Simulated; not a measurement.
Reactions of FH$_{4}$PSi, SMILES `F[SiH2]P`.

Calculated with an electronic-structure code (gas phase, PBE0-D4/def2-TZVP geometries, no zero-point term in ΔE). CCSD(T)/CBS adds triple-zeta CCSD(T) − MP2 to the extrapolated MP2 energy (def2 sets, frozen cores). This one scheme is used for every species. Functionals use def2-TZVPP. For Se outer-core shells are correlated without core-valence functions, which leaves a few kJ/mol of doubt a bond. Scalar relativity is left out up to krypton. Each species was taken in one conformer, which may not be the lowest.

```
                                               reaction  CCSD(T)/CBS(def2) (eV)
      `F[SiH2]P` + acetic acid → `CC(=O)O[SiH2]F` + PH₃                   -0.84
`F[SiH2]P` + `[SiH3][SeH]` → `P[SiH2][SeH]` + `F[SiH3]`                   -0.06
                    `F[SiH2]P` + H₂S → `PS` + `F[SiH3]`                       ?
            `F[SiH2]P` + `N=CF` → `F/C=N/P` + `F[SiH3]`                       ?
                 `F[SiH2]P` + CH₃OH → `CO[SiH2]P` + H–F                    0.36
                `F[SiH2]P` + ethane → `CC[SiH2]P` + H–F                    1.37
                `F[SiH2]P` + `CBO` → `CBO[SiH2]F` + PH₃                   -0.91
                `F[SiH2]P` + `NCS` → `NCSP` + `F[SiH3]`                       ?
          `F[SiH2]P` + `C#CNC` → `C#CN(C)[SiH2]F` + PH₃                   -0.57
                `F[SiH2]P` + `C=N` → `C=N[SiH2]F` + PH₃                   -0.35
```

Problem. Fill in the missing values. (An estimate is asked.)

Solution. Computed: `F[SiH2]P` + H₂S → `PS` + `F[SiH3]`: +0.16 eV; `F[SiH2]P` + `N=CF` → `F/C=N/P` + `F[SiH3]`: +0.51 eV; `F[SiH2]P` + `NCS` → `NCSP` + `F[SiH3]`: -0.07 eV.

Largest T1 diagnostic: 0.015, for `CC(=O)O`.

Wall-clock times of runs on species here (2 to 13 atoms): PBE0-D4/def2-TZVPP single point (24 runs), 0.15 to 5.5 s each; PBE0-D4/def2-TZVP relaxation (24 runs), 0.6 to 55 s each; CCSD(T)/def2-TZVPP single point (24 runs), 0.25 s to 7.8 min each; PBE0-D4/def2-TZVP vibrational analysis (21 runs), 1.2 s to 4.9 min each. They ran on 2 to 4 threads of various Arm Neoverse and Intel Xeon processors (where recorded). Some hosts were shared, and the program was a development build.
